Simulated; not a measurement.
Ideal-gas functions of C$_{2}$H$_{4}$AlBrO (`O=[C]([AlH2])CBr`) at 400 K and 1 bar, from a frequency run at PBE0-D4/def2-TZVP.

Molar mass 150.94 g/mol, point group Cs (symmetry number 1), electronic degeneracy 1, moments of inertia 126.502, 289.657, 405.102 u Å². Harmonic wavenumbers (cm⁻¹, unscaled): 48, 156, 272, 305, 320, 333, 510, 516, 596, 668, 749, 792, 984, 1059, 1187, 1404, 1787, 1921, 1930, 3102, 3187.

Use S(trans) = R[1.5 ln M + 2.5 ln T − 1.1517]; rotational temperatures θ = 24.2544 K / I; S(rot) = R[ln(√π/σ · √(T³/θAθBθC)) + 1.5]; for each mode x = 1.438777 ν̃/T, S = R[x/(eˣ − 1) − ln(1 − e⁻ˣ)] and H = RT x/(eˣ − 1); 1 cm⁻¹ = 0.0119627 kJ/mol; R = 8.31446 J/(mol·K).

Task: By hand: the entropy, in J/(mol·K).

Result: Translation 177.5. Rotation: θ = 0.1917, 0.0837, 0.0599 K, giving 120.8. Vibration, mode by mode: 22.93, 13.23, 8.82, 7.95, 7.59, 7.29, 4.35, 4.27, 3.40, 2.78, 2.21, 1.95, 1.12, 0.90, 0.62, 0.32, 0.10, 0.07, 0.06, 0.00, 0.00, in all 90.0. Electronic 0.0. Sum 388.3 J/(mol·K).

Task: By hand: H − E and G − E in kJ/mol, counted from the electronic energy.

Result: Zero-point energy ½ × 21826 × 0.0119627 = 130.5; thermal vibration 19.1; translation, rotation and pV give 4 RT = 13.3. H − E = 162.9 kJ/mol, and G − E = 162.9 − 400 × 388.3/1000 = 7.6 kJ/mol.

Vibration gives 23 % of the entropy, 22.9 J/(mol·K) of it from the mode under 150 cm⁻¹: soft modes count most, and the harmonic formula is weakest for them. The sum counts one conformer and one mirror image; others add a mixing term.

Wall times of runs on this molecule (9 atoms): PBE0-D4/def2-TZVP relaxation, 34 s; PBE0-D4/def2-TZVP vibrational analysis, 2.6 min. They ran on 4 threads of Arm Neoverse V2. The hosts were shared, and the program was a development build.
